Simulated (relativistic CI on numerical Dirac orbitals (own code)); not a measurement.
**Level scheme of Ac**

Method of calculation: Dirac-Coulomb-Breit CI, KLI orbitals optimised for each configuration, a model potential for QED, valence Slater integrals scaled by 0.85, P86 correlation energy added to each configuration (own radial code, finite nucleus).

CI space (outside the closed core [Rn]): 6d7s², 6d²7s, 6d7s7p, 6d²7p, 7s²7p, 6d³, 6d7s7d, 7s²8p, 7s²6f, 7s²8s, 7s²9s, 7s²8d, 7s²9p, 6d7s8s, 7s²5g, 7s²7d, 7s²10s, 7s²7f, 7s²9d, 7s²10p, 7s²10d, 6d²7d, 6d7s8p, 6d²6f, 7s7p7d, 6d7s9s, 6d²8s, 6d7p7d, 6d7p², 7p³, 7p²8p, 6f7p², 7s7p², 7p²7d, 6d7d², 7p7d², 7d²8p, 6f7d². Double excitations out of closed p, d and f shells are left out; levels of such configurations are missing from the list, as are those of other unlisted configurations, and high levels can miss mixing partners. These lack a partner that the ground configuration has and come out too high: 7s²8s, 7s²9s, 7s²8d, 7s²9p, 7s²5g.

The lowest level is 6d7s² ²D3/2, with 88 % of that term; Hund's rules for 6d7s² give ²D with J = 3/2, in agreement.

```csv
No.,Configuration,Term,J,E (cm⁻¹),%,Landé g,Lifetime (s)
1,6d7s²,²D,3/2,0.0,88,0.800,
2,6d7s²,²D,5/2,1506.7,87,1.200,2.72e+01
3,7s²7p,²P°,1/2,4984.5,81,0.661,
4,7s²7p,²P°,3/2,9463.9,78,1.334,
5,6d²(3F)7s,⁴F,3/2,9636.3,98,0.404,
6,6d²(3F)7s,⁴F,5/2,10009.3,98,1.029,
7,6d²(3F)7s,⁴F,7/2,10563.2,99,1.238,6.60e+01
8,6d²(3F)7s,⁴F,9/2,11289.5,99,1.333,8.80e+01
9,6d7s7p,⁴F°,3/2,11931.4,84,0.469,5.12e-07
10,6d²(3P)7s,⁴P,1/2,12977.1,85,2.637,
11,6d7s7p,⁴F°,5/2,13184.6,77,1.065,3.82e-07
12,6d²(3P)7s,⁴P,3/2,13636.8,89,1.709,
13,6d²(3P)7s,⁴P,5/2,13968.3,75,1.515,
14,6d7s7p,⁴F°,7/2,15369.8,89,1.253,8.26e-07
15,6d²(1D)7s,²D,3/2,15537.9,72,0.861,6.88e-07
16,6d²(3F)7s,²F,5/2,15728.6,43,1.086,
17,6d7s7p,²D°,5/2,15828.8,46,1.295,8.91e-08
18,6d7s7p,⁴D°,1/2,15984.5,93,0.063,
19,6d7s7p,⁴D°,3/2,16244.3,77,1.223,1.21e-07
20,6d7s7p,²D°,3/2,16651.2,65,0.807,6.14e-08
21,6d²(3F)7s,²F,5/2,16713.8,43,1.059,
22,6d7s7p,⁴D°,5/2,17120.5,65,1.301,1.97e-07
23,6d²(3F)7s,²F,7/2,17315.0,69,1.090,
24,6d²(3P)7s,²P,1/2,17518.4,70,0.720,1.23e-06
25,6d7s7p,⁴F°,9/2,17957.2,98,1.334,5.90e-07
26,6d²(3P)7s,²P,3/2,18187.4,65,1.294,
27,6d²(1G)7s,²G,9/2,18192.4,92,1.113,
28,6d²(1G)7s,²G,7/2,18421.4,72,0.943,
29,6d7s7p,⁴D°,7/2,18522.0,86,1.406,
30,6d7s7p,⁴P°,1/2,19238.0,96,2.607,6.05e-07
31,6d7s7p,⁴P°,3/2,19323.0,85,1.652,
32,6d7s7p,⁴P°,5/2,19633.2,62,1.417,6.69e-08
33,6d7s7p,²F°,5/2,21012.2,44,0.979,1.12e-08
34,6d²(1S)7s,²S,1/2,21554.9,57,2.031,7.37e-07
35,6d7s7p,²D°,3/2,22955.8,60,0.826,4.32e-09
36,6d7s7p,²F°,7/2,23460.2,64,1.142,1.15e-08
37,6d7s7p,²D°,5/2,24558.3,39,1.061,4.80e-09
38,6d7s7p,²P°,1/2,24874.5,67,0.663,3.38e-09
39,6d7s7p,²P°,3/2,24885.8,67,1.294,5.54e-09
40,6d³,⁴F,3/2,25169.8,91,0.416,2.50e-07
41,6d7s7p,²F°,7/2,25573.5,77,1.148,7.65e-09
42,6d³,⁴F,5/2,25639.7,94,1.031,3.70e-07
43,6d7s7p,²F°,5/2,25795.0,55,0.985,7.28e-09
44,6d³,⁴F,7/2,26221.0,96,1.236,5.97e-07
45,7s²8s,²S,1/2,26682.4,63,2.178,7.49e-09
46,6d³,⁴F,9/2,26880.1,94,1.328,9.22e-07
47,6d²(3F)7p,⁴G°,5/2,26923.0,92,0.598,1.14e-08
48,7s7p²(3P),⁴P,1/2,27717.9,47,2.393,1.08e-08
49,7s7p²(3P),⁴P,3/2,27963.7,65,1.685,3.95e-08
50,6d²(3F)7p,⁴G°,7/2,28043.4,93,0.996,1.13e-08
51,6d7s7p,²P°,1/2,28438.9,64,0.670,1.16e-08
52,6d7s7p,²P°,3/2,28449.5,59,1.327,6.39e-09
53,6d³,⁴P,5/2,29069.7,56,1.535,1.17e-07
54,6d³,⁴P,1/2,29269.1,80,2.552,3.93e-08
55,6d³,⁴P,3/2,29357.8,48,1.531,3.29e-08
56,6d²(3F)7p,⁴G°,9/2,29541.5,96,1.175,1.07e-08
57,6d³,²D,3/2,30077.4,41,1.008,7.11e-08
58,7s²7d,²D,5/2,30384.1,44,1.359,2.10e-08
59,6d³,²G,7/2,30476.7,86,0.894,
60,7s²7d,²D,3/2,30488.0,72,0.842,1.38e-08
61,6d²(3F)7p,⁴F°,3/2,30763.4,92,0.430,6.29e-09
62,6d7s8s,⁴D,1/2,30794.9,98,0.013,8.44e-09
63,6d7s8s,⁴D,3/2,31038.0,90,1.172,8.94e-09
64,6d³,²G,9/2,31081.9,68,1.073,
65,7s7p²(3P),⁴P,5/2,31111.0,40,1.423,1.08e-08
66,6d²(3F)7p,⁴F°,5/2,31246.5,92,1.032,6.41e-09
67,6d³,²D,5/2,31282.1,58,1.242,7.74e-08
68,6d²(3F)7p,⁴G°,11/2,31552.8,99,1.272,9.03e-09
69,6d7s8s,⁴D,5/2,31562.4,67,1.351,1.11e-08
70,7s²8p,²P°,1/2,31633.7,79,0.666,1.71e-08
```

Energies count from the lowest computed level; ° marks odd parity; lifetimes are radiative, by E1, M1, E2 decay to levels of this space only; some are left blank where a channel outside the calculation adds to the decay or the decay crosses a small, uncertain gap. Percentages are summed over parent terms; the parents shown are those of the largest component, closed shells are left out there.

The mean weight of the leading LS term, summed over parents, in these 70 levels is 75 %, and that of the leading jj configuration (from the same eigenvectors) 58 %, so LS coupling describes them better.

Correlation outside the listed configurations is missing or only estimated: errors of thousands of cm⁻¹ between configurations and terms are usual at this charge. Rates and lifetimes follow the computed energies and can be off by large factors. The fine structure of a lone outer electron comes out too small, for d and f at times inverted, and misplaced configurations move strength between like terms. 22 of the 30 excited levels that our extract of the measured tables holds in this range could be paired (the sources list more); they are missed by 2362 cm⁻¹ on average and 4954 at most, and levels without a partner can miss by more.

LS names give the leading component of a level, which can be under half, so a name can repeat, a term be missing and a line seem to break the LS rules.

The run behind this took 7 s of wall time on one thread of Arm Neoverse V2. The host was shared with other jobs.
